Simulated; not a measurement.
Values are calculated unless marked as measured or tabulated.
Species: the praseodymium ion Pr+. Configuration: [Xe] 4f3 6s0.5 5d0.5 (fractional occupations, a model configuration). Code: a radial shooting solver on a logarithmic mesh with Libxc functionals. Model: scalar-relativistic Kohn-Sham, B86b exchange with PBE correlation, spin-polarised, spherical densities, finite nucleus; open shells are filled with parallel spins first (spin-orbit coupling, left out, can overturn this in heavy ions); Fermi nuclear charge, rms radius 4.8919 fm.

Local quantities along the radius. ELF = 1/(1 + alpha^2) is the electron localisation function; alpha = (tau - tau_W)/tau_unif compares the Pauli kinetic energy density with that of the uniform gas (summed over spins). tau is taken from the large components.

```
   r/bohr * ELF (the largest magnitude, 0.999, reaches the edge; | marks zero)
0.0008514 |                                                      *
 0.001154 |                                                      *
 0.001576 |                                                      *
 0.002137 |                                                      *
 0.002896 |                                                      *
 0.003924 |                                                      *
 0.005361 |                                                      *
 0.007266 |                                                      *
 0.009847 |                                                     *
  0.01335 |                                                    *
  0.01823 |                                               *
  0.02471 |                               *
  0.03349 |                 *
  0.04539 |                       *
    0.062 |                                     *
  0.08403 |                                       *
   0.1139 |                       *
   0.1543 |                    *
   0.2109 |                                      *
   0.2858 |                                    *
   0.3873 |          *
   0.5249 |                                *
   0.7171 |                                      *
   0.9718 |                  *
    1.317 |                      *
    1.785 |                                     *
    2.439 |                       *
    3.305 |      *
    4.479 |        *
     6.07 |       *
    8.293 |*
    11.24 *
```

On this mesh the ELF has minima near r = 0.033, 0.13, 0.39, 1.1, 3.8 bohr, which separate the shells, and maxima near 0.072 (0.75), 0.25 (0.75), 0.61 (0.74), 1.8 (0.69), 5.2 (0.19).

Run time: the run behind this took 0.26 s on one thread of Arm Neoverse V2. The host was shared, so the time is rough.
